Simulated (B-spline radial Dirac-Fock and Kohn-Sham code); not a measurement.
## Radiative decay of the 3d5/2 hole in Es⁴⁺

System: einsteinium as Es⁴⁺, [Rn] 5f9.

Model: independent-particle rates on relativistic LDA orbitals of the hole state (multipoles up to L = 3, Coulomb Auger matrix elements, transition energies from Dirac-Fock). Program: a radial atomic solver.

```
 line  multipole  energy (eV)  width (meV)  share (%)
  Mζ1         E1       3030.9         6.88       2.53
  Mα2         E1       3806.7         11.9       4.36
  Mα1         E1       3823.5          233       85.6
M5-O3         E1       4103.6         1.70      0.624
M5-P3         E1       4359.6        0.300      0.110
M5-O6         E1       4371.0        0.897      0.330
M5-O7         E1       4373.0         17.5       6.45
```

The listed lines hold 100.0 % of the radiative rate. The radiative width is 0.272 eV in the length form and 0.273 eV in the velocity form; the two differ because the transition energies are not eigenvalue differences of the potential that gave the orbitals.

Values without a named source are computed, but for edge energies of neutral atoms, which are taken from tables.
